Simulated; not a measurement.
One change: `FB1CBO1` becomes `B1CBO1`.

PBE0-D4/def2-TZVP geometries, multiplicity 1.

| property | `FB1CBO1` |
| --- | --- |
| LUMO energy (B3LYP/def2-TZVPP) / eV | -1.02 |
| HOMO–LUMO gap (PBE/def2-TZVPP) / eV | 5.49 |
| LUMO energy (ωB97M-V/def2-TZVPP) / eV | 1.19 |
| LUMO energy (PBE0/def2-TZVPP) / eV | -0.77 |
| size of the dipole moment (PBE/def2-TZVPP) / D | 1.52 |
| HOMO energy (PBE/def2-TZVPP) / eV | -7.30 |

**Question.** Give the same properties after the change, and the shifts. (An estimate is asked.)

**Answer.** Computed: 
| property | `B1CBO1` | shift |
| --- | --- | --- |
| LUMO energy (B3LYP/def2-TZVPP) / eV | -0.88 | 0.14 |
| HOMO–LUMO gap (PBE/def2-TZVPP) / eV | 5.20 | -0.29 |
| LUMO energy (ωB97M-V/def2-TZVPP) / eV | 1.35 | 0.16 |
| LUMO energy (PBE0/def2-TZVPP) / eV | -0.64 | 0.13 |
| size of the dipole moment (PBE/def2-TZVPP) / D | 1.14 | -0.38 |
| HOMO energy (PBE/def2-TZVPP) / eV | -6.88 | 0.42 |

With PBE0 the HOMO rises by 0.52 eV and the LUMO rises by 0.13 eV, so the gap narrows by about 0.39 eV. PBE moves the HOMO by 0.42 eV and ωB97M-V by 0.55 eV. Dipoles are sizes alone; their direction can turn.

B3LYP here is the variant with VWN-RPA as its local correlation; programs differ in this.

Positive LUMOs are unbound, so they and the gaps depend on the basis.

Wall-clock times of runs on species here (8 atoms): PBE0-D4/def2-TZVPP single point (2 runs), 2.2 to 3.1 s each; B97M-V/def2-TZVPP single point (2 runs), 6.5 to 9.5 s each; PBE0-D4/def2-TZVP relaxation (2 runs), 21 to 35 s each; PBE0-D4/def2-TZVP vibrational analysis (2 runs), 45 s to 1.9 min each. They ran on 2 threads of Arm Neoverse V1. The hosts were shared, so the times are rough. The program was a development build.
